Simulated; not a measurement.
The same hydrolysis along the group B, Al, Ga, In.

Program: an electronic-structure code. Geometries: PBE0-D4/def2-TZVP. ΔE: electronic, gas phase. CCSD(T)/CBS is the MP2 limit (def2-TZVPP, def2-QZVPP) plus CCSD(T) − MP2 in def2-TZVPP, frozen cores. Small cases extrapolate CCSD(T) itself. Functionals use def2-TZVPP. Elements past krypton have def2 core potentials. For Ga, In outer-core shells are correlated without core-valence functions, which leaves a few kJ/mol of doubt a bond. Scalar relativity is left out up to krypton. Each species was taken in one conformer, which may not be the lowest.

| reaction | r2SCAN-D4 (eV) | PBE0-D4 (eV) | revPBE-D4 (eV) | CCSD(T)/CBS(def2) (eV) |
| --- | --- | --- | --- | --- |
| `CCB(Cl)Cl` + H₂O → `OB(Cl)Cl` + `CC` | -1.31 | -1.25 | -1.22 | -1.22 |
| `C[CH2][Al]([Cl])[Cl]` + H₂O → `[OH][Al]([Cl])[Cl]` + `CC` | -1.46 | -1.35 | -1.32 | -1.40 |
| `C[CH2][Ga]([Cl])[Cl]` + H₂O → `[OH][Ga]([Cl])[Cl]` + `CC` | -0.62 | -0.53 | -0.52 | -0.51 |
| `C[CH2][In]([Cl])[Cl]` + H₂O → `[OH][In]([Cl])[Cl]` + `CC` | -0.35 | -0.26 | -0.30 | -0.28 |

Largest T1 diagnostic: 0.014, for `[OH][In]([Cl])[Cl]`.

Extrapolated directly: `CCB(Cl)Cl` + H₂O → `OB(Cl)Cl` + `CC`.

Wall times of runs on species here: PBE0-D4/def2-TZVP vibrational analysis (10 runs), 0.8 s to 3.9 min each. They ran on 2 to 4 threads of various AMD EPYC, Arm Neoverse and Intel Xeon processors (where recorded), plus one NVIDIA H100 GPU for one of the runs. Some shared hosts and GPUs; development build.
